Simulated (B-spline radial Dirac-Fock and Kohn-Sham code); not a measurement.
Scattering functions of Pu¹⁷⁺

System: plutonium as Pu¹⁷⁺, [Xe] 4f14 5d9.

Method: Dirac-Fock orbitals of the configuration average with a finite nucleus. Computed with a B-spline atomic structure program. f₀ is the Fourier transform of the spherical electron density, S the Waller-Hartree incoherent function, and s = sin θ/λ. The electron scattering factor follows from the Mott-Bethe formula f_e = 0.023934 Å⁻¹·(Z − f₀)/s².

| s (Å⁻¹) | f₀ | S | f_e (Å) |
| --- | --- | --- | --- |
| 0 | 77.000 | 0.000 | – |
| 0.05 | 76.723 | 0.231 | 165.399 |
| 0.1 | 75.906 | 0.902 | 43.306 |
| 0.15 | 74.583 | 1.955 | 20.654 |
| 0.2 | 72.812 | 3.307 | 12.678 |
| 0.25 | 70.663 | 4.864 | 8.937 |
| 0.3 | 68.218 | 6.540 | 6.856 |
| 0.35 | 65.565 | 8.266 | 5.556 |
| 0.4 | 62.786 | 9.994 | 4.669 |
| 0.45 | 59.961 | 11.699 | 4.023 |
| 0.5 | 57.156 | 13.370 | 3.527 |
| 0.6 | 51.813 | 16.615 | 2.805 |
| 0.7 | 47.035 | 19.748 | 2.294 |
| 0.8 | 42.906 | 22.756 | 1.911 |
| 0.9 | 39.381 | 25.591 | 1.614 |
| 1 | 36.348 | 28.205 | 1.380 |
| 1.1 | 33.687 | 30.575 | 1.193 |
| 1.2 | 31.299 | 32.712 | 1.042 |
| 1.4 | 27.102 | 36.414 | 0.817 |
| 1.6 | 23.540 | 39.604 | 0.659 |
| 1.8 | 20.605 | 42.484 | 0.542 |
| 2 | 18.295 | 45.142 | 0.453 |
| 2.5 | 14.682 | 50.988 | 0.304 |
| 3 | 12.603 | 55.670 | 0.216 |
| 3.5 | 10.852 | 59.194 | 0.162 |
| 4 | 9.195 | 61.829 | 0.127 |
| 5 | 6.652 | 65.556 | 0.084 |
| 6 | 5.299 | 68.140 | 0.059 |

f₀ starts at the number of electrons, 77, and has fallen to half at s ≈ 0.93 Å⁻¹. The sum of ⟨r²⟩ over the electrons is 15.07 bohr². For an ion f_e diverges as s goes to zero, because of the net charge.
